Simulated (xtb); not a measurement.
xtb input (GFN1-xTB):

```bash
xtb mol.xyz --gfn 1 --opt tight --chrg 0 --uhf 0
```
mol.xyz:
```
2

Zr    -0.00000000    -0.00000000    -0.28629840
O      0.00000000     0.00000000     1.43149202
```

Output:

```
-----------------------------------------------------------
     |                   =====================                   |
     |                           x T B                           |
     |                   =====================                   |
     |                         S. Grimme                         |
     |          Mulliken Center for Theoretical Chemistry        |
     |                    University of Bonn                     |
      -----------------------------------------------------------

   xtb is free software: you can redistribute it and/or modify it under
   the terms of the GNU Lesser General Public License as published by
   the Free Software Foundation, either version 3 of the License, or
   (at your option) any later version.

   xtb is distributed in the hope that it will be useful,
   but WITHOUT ANY WARRANTY; without even the implied warranty of
   MERCHANTABILITY or FITNESS FOR A PARTICULAR PURPOSE.  See the
   GNU Lesser General Public License for more details.

   Cite this work as:
   * C. Bannwarth, E. Caldeweyher, S. Ehlert, A. Hansen, P. Pracht,
     J. Seibert, S. Spicher, S. Grimme, WIREs Comput. Mol. Sci., 2020, 11,
     e01493. DOI: 10.1002/wcms.1493

   for GFN2-xTB:
   * C. Bannwarth, S. Ehlert and S. Grimme., J. Chem. Theory Comput., 2019,
     15, 1652-1671. DOI: 10.1021/acs.jctc.8b01176
   for GFN1-xTB:
   * S. Grimme, C. Bannwarth, P. Shushkov, J. Chem. Theory Comput., 2017,
     13, 1989-2009. DOI: 10.1021/acs.jctc.7b00118
   for GFN0-xTB:
   * P. Pracht, E. Caldeweyher, S. Ehlert, S. Grimme, ChemRxiv, 2019, preprint.
     DOI: 10.26434/chemrxiv.8326202.v1
   for GFN-FF:
   * S. Spicher and S. Grimme, Angew. Chem. Int. Ed., 2020, 59, 15665-15673.
     DOI: 10.1002/anie.202004239

   for ALPB and GBSA implicit solvation:
   * S. Ehlert, M. Stahn, S. Spicher, S. Grimme, J. Chem. Theory Comput.,
     2021, 17, 4250-4261. DOI: 10.1021/acs.jctc.1c00471

   for ddCOSMO and CPCM-X implicit solvation:
   * M. Stahn, S. Ehlert, S. Grimme, J. Phys. Chem. A,
     2023, XX, XXXX-XXXX. DOI: 10.1021/acs.jpca.3c04382

   for DFT-D4:
   * E. Caldeweyher, C. Bannwarth and S. Grimme, J. Chem. Phys., 2017,
     147, 034112. DOI: 10.1063/1.4993215
   * E. Caldeweyher, S. Ehlert, A. Hansen, H. Neugebauer, S. Spicher,
     C. Bannwarth and S. Grimme, J. Chem. Phys., 2019, 150, 154122.
     DOI: 10.1063/1.5090222
   * E. Caldeweyher, J.-M. Mewes, S. Ehlert and S. Grimme, Phys. Chem. Chem. Phys.
     2020, 22, 8499-8512. DOI: 10.1039/D0CP00502A

   for sTDA-xTB:
   * S. Grimme and C. Bannwarth, J. Chem. Phys., 2016, 145, 054103.
     DOI: 10.1063/1.4959605

   in the mass-spec context:
   * V. Asgeirsson, C. Bauer and S. Grimme, Chem. Sci., 2017, 8, 4879.
[...]
         8                         -0.2530597              -6.8861
         9                         -0.2404365              -6.5426
        10                         -0.1358342              -3.6962
       ...                                ...                  ...
        13                          0.3867703              10.5246
      -------------------------------------------------------------
                  HL-Gap            0.0000000 Eh            0.0000 eV
             Fermi-level           -0.2697590 Eh           -7.3405 eV

 SCC (total)                   0 d,  0 h,  0 min,  0.001 sec
 SCC setup                      ...        0 min,  0.000 sec (  5.774%)
 Dispersion                     ...        0 min,  0.000 sec (  1.987%)
 classical contributions        ...        0 min,  0.000 sec (  0.658%)
 integral evaluation            ...        0 min,  0.000 sec ( 35.344%)
 iterations                     ...        0 min,  0.000 sec ( 23.264%)
 molecular gradient             ...        0 min,  0.000 sec ( 26.643%)
 printout                       ...        0 min,  0.000 sec (  5.382%)

         :::::::::::::::::::::::::::::::::::::::::::::::::::::
         ::                     SUMMARY                     ::
         :::::::::::::::::::::::::::::::::::::::::::::::::::::
         :: total energy              -5.909022371829 Eh    ::
         :: gradient norm              0.000001311482 Eh/a0 ::
         :: HOMO-LUMO gap              0.000000000000 eV    ::
         ::.................................................::
         :: SCC energy                -5.941058510718 Eh    ::
         :: -> electrostatic           0.098981933326 Eh    ::
         :: repulsion energy           0.032290183713 Eh    ::
         :: dispersion energy         -0.000254044824 Eh    ::
         :: halogen bond corr.         0.000000000000 Eh    ::
         :: add. restraining           0.000000000000 Eh    ::
         :: total charge              -0.000000000000 e     ::
         :::::::::::::::::::::::::::::::::::::::::::::::::::::

           -------------------------------------------------
          |                Property Printout                |
           -------------------------------------------------

    * Orbital Energies and Occupations

         #    Occupation            Energy/Eh            Energy/eV
      -------------------------------------------------------------
         1        2.0000           -0.6526295             -17.7590
         2        2.0000           -0.4109240             -11.1818
         3        2.0000           -0.4109240             -11.1818
         4        2.0000           -0.4085727             -11.1178
         5        1.0000           -0.2697590              -7.3405 (HOMO)
         6        1.0000           -0.2697590              -7.3405 (LUMO)
         7                         -0.2530597              -6.8861
         8                         -0.2530597              -6.8861
         9                         -0.2404365              -6.5426
        10                         -0.1358342              -3.6962
        11                         -0.1113126              -3.0290
        12                         -0.1113126              -3.0290
        13                          0.3867703              10.5246
      -------------------------------------------------------------
                  HL-Gap            0.0000000 Eh            0.0000 eV
             Fermi-level           -0.2697590 Eh           -7.3405 eV

  Mulliken/CM5 charges         n(s)   n(p)   n(d)
     1Zr    0.68992  0.97120   0.220  0.612  2.478
     2O    -0.68992 -0.97120   1.643  5.047  0.000

Wiberg/Mayer (AO) data.
largest (>0.10) Wiberg bond orders for each atom

 ---------------------------------------------------------------------------
     #   Z sym  total        # sym  WBO       # sym  WBO       # sym  WBO
 ---------------------------------------------------------------------------
     1  40 Zr   2.189 --     2 O    2.189
     2   8 O    2.189 --     1 Zr   2.189
 ---------------------------------------------------------------------------

Topologies differ in total number of bonds
Writing topology from bond orders to xtbtopo.mol

 dipole moment from electron density (au)
     X       Y       Z
  -0.0000   0.0000  -4.0696  total (Debye):   10.344

           -------------------------------------------------
          |                Geometry Summary                 |
           -------------------------------------------------

      molecular mass/u    :      107.2230465
   center of mass at/Å    :        0.0000000       0.0000000      -0.0492708
  moments of inertia/u·Å² :        0.0000000E+00   0.4277990E+02   0.4277990E+02
rotational constants/cm⁻¹ :             Infinity   0.3940550E+00   0.3940550E+00

 * 1 selected distances

     #   Z          #   Z                                           value/Å
     0   0          0   0                                         0.0000000 (max)

 * 0 distinct bonds (by element types)

   Z      Z             #   av. dist./Å        max./Å        min./Å

optimized geometry written to: xtbopt.xyz

           -------------------------------------------------
          | TOTAL ENERGY               -5.909022371829 Eh   |
          | GRADIENT NORM               0.000001311482 Eh/α |
          | HOMO-LUMO GAP               0.000000000000 eV   |
Note: The following floating-point exceptions are signalling: IEEE_DIVIDE_BY_ZERO IEEE_DENORMAL
normal termination of xtb
           -------------------------------------------------

------------------------------------------------------------------------
------------------------------------------------------------------------
 total:
 SCF:
 ANC optimizer:
```
